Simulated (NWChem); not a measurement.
```json
[
 {"": "A", "SMILES": "[Br][In]([F])[OH]", "formula": "InHOBrF", "geometry optimised at": "PBE-D3(BJ)/def2-SVP"},
 {"": "B", "SMILES": "[CH3][Ag]<-[NH3]", "formula": "CH6AgN", "geometry optimised at": "PBE0/def2-SVP"},
 {"": "C", "SMILES": "C(B(F)F)=C=C", "formula": "C3H3BF2", "geometry optimised at": "PBE-D3(BJ)/def2-SVP"},
 {"": "D", "SMILES": "[SiH3][InH2]", "formula": "InSiH5", "geometry optimised at": "PBE0/def2-SVP"}
]
```

### Question
Rank by dipole moment, lowest first, as NWChem gives it at PBE/def2-SVP; def2 core potentials past Kr. Flexible species stand in one conformer each, which need not be the lowest.

### Answer
D (0.15 D), A (1.15 D), C (2.03 D), B (6.10 D)
